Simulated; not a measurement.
Consider the ligand exchange at the Hf–C bond: `[CH3][Hf]([Cl])([Cl])[Cl]` + `O[SiH3]` → `[SiH3][O][Hf]([Cl])([Cl])[Cl]` + CH₄.

Calculated with an electronic-structure code (gas phase, PBE0-D4/def2-TZVP geometries, no zero-point term in ΔE). CCSD(T)/CBS is the MP2 limit (def2-TZVPP, def2-QZVPP) plus CCSD(T) − MP2 in def2-TZVPP, frozen cores. This one scheme is used for every species. Functionals use def2-TZVPP. def2 core potentials past Kr. For Hf outer-core shells are correlated without core-valence functions, which leaves a few kJ/mol of doubt a bond. Each species was taken in one conformer, which may not be the lowest.

**Question.** Is it downhill or uphill in electronic energy at CCSD(T)/CBS, and by how much? (Best estimate.)

**Answer.** The program gave: Downhill: ΔE = -49.8 kcal/mol.

**Question.** What do these levels give: r2SCANh, r2SCAN0, BHLYP, CCSD/def2-SVP, HF/def2-TZVPP, MP2/def2-QZVPP? (An estimate is asked.)

**Answer.** Computed: r2SCANh -49.9, r2SCAN0 -49.7, BHLYP -51.7, CCSD/def2-SVP -56.0, HF/def2-TZVPP -53.4, MP2/def2-QZVPP -50.9 kcal/mol.

Largest T1 diagnostic among the species: 0.014.

At CCSD(T), def2-SVP lies −6.3 kcal/mol from the extrapolated value and def2-TZVPP −1.2 kcal/mol. In def2-TZVPP, CCSD(T) changes the Hartree–Fock value by +2.3 kcal/mol (the triples alone add −0.0 kcal/mol) and MP2 changes it by +1.9 kcal/mol. Leaving LDA and LC-ωPBE aside and taking each functional with its dispersion term where it has one, the values, not all of them listed here, spread over 4.1 kcal/mol, from BHLYP-D4 to PBE-D4.

Wall times of runs on species here (5 to 9 atoms): PBE-D4/def2-TZVPP single point (4 runs), 0.3 to 3 s each on 2 to 4 threads, plus one NVIDIA H100 GPU for one of the runs; PBE0-D4/def2-TZVP vibrational analysis (4 runs), 1.7 s to 2.2 min each on 2 to 4 threads, plus one NVIDIA H100 GPU for one of the runs. They ran on AMD EPYC 7B13 or AMD EPYC 7R13 (where recorded). Some hosts and some GPUs were shared, so the times are rough. The program was a development build.
